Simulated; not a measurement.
Reaction (substitution at a C–C bond): `CBCC(O)=S` + H₂Se → `OC(=S)[SeH]` + `CBC`

Calculated with an electronic-structure code (gas phase, PBE0-D4/def2-TZVP geometries, no zero-point term in ΔE). CCSD(T)/CBS is the MP2 limit (def2-TZVPP, def2-QZVPP) plus CCSD(T) − MP2 in def2-TZVPP, frozen cores. DFT in def2-TZVPP. For Se outer-core shells are correlated without core-valence functions, which leaves a few kJ/mol of doubt a bond. Scalar relativity is left out up to krypton. One conformer a species, not always the lowest.

| level | ΔE (kJ/mol) | difference from CCSD(T)/CBS |
| --- | --- | --- |
| PBE-D4 | -16.0 | -9.4 |
| r2SCAN-D4 | -13.6 | -7.0 |
| ωB97X-V | -4.9 | 1.7 |
| PBE | -17.3 | -10.7 |
| r2SCAN | -14.6 | -8.0 |
| HF/def2-TZVPP | 0.0 | 6.6 |
| MP2/def2-TZVPP | -14.8 | -8.2 |
| SCS-MP2/def2-QZVPP | -12.3 | -5.7 |
| HF/CBS(def2) | 0.8 | 7.4 |
| MP2/CBS(def2) | -14.8 | -8.2 |
| CCSD(T)/CBS | -6.6 | 0 |

Largest T1 diagnostic among the species: 0.015.

In def2-TZVPP, CCSD(T) changes the Hartree–Fock value by −6.6 kJ/mol (the triples alone add −2.5 kJ/mol) and MP2 changes it by −14.8 kJ/mol. From PBE to PBE0 (25 % exact exchange), in def2-TZVPP and without D4, ΔE moves by +6.6 kJ/mol.

CCSD(T)/CBS has its own doubt, a few kJ/mol and more with outer-core shells, so smaller differences from it don't rank the levels.

Wall-clock times of runs on species here (3 to 13 atoms): PBE-D4/def2-TZVPP single point (4 runs), 0.8 to 3.8 s each on 2 to 4 threads; PBE0-D4/def2-TZVP vibrational analysis (3 runs), 4.5 s to 1.8 min each on 2 threads. They ran on AMD EPYC 7R13 or Arm Neoverse V1 (where recorded). Some hosts were shared, so the times are rough. The program was a development build.
